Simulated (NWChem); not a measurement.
GaH₄SCl; SMILES of its parts S.[Cl][GaH2]

```xyz
7

Ga     0.8499     0.2657     0.0328
H      1.3351     0.1507    -1.4491
H      1.6942     0.1080     1.3393
Cl    -0.9779     1.4595     0.2867
S     -0.4150    -2.0429     0.1601
H     -1.1322    -1.6754     1.2455
H     -1.3876    -1.6407    -0.6883
```
Atoms are numbered in this order, from 1.

Computed with NWChem. Pople sets run with spherical d functions. Coordinates come from a PBE0/def2-SVP optimisation. B3LYP is NWChem's, with the RPA form of VWN correlation. GIAO values for the isolated, static molecule; σ is the absolute isotropic shielding, δ = σ(reference) − σ with the isolated reference molecule computed at the same levels (1H: tetramethylsilane).

Predict the results for B3LYP/6-31G*. Quantities: σ Ga1 (ppm); δ H2 (ppm); σ Cl4 (ppm); σ S5 (ppm); δ H6 (ppm).

The σ Ga1 (ppm) comes out as 1641.2, the δ H2 (ppm) is 5.58 and the σ Cl4 (ppm) is 930.4. The σ S5 (ppm) is 612.8 and the δ H6 (ppm) comes out as 1.99.
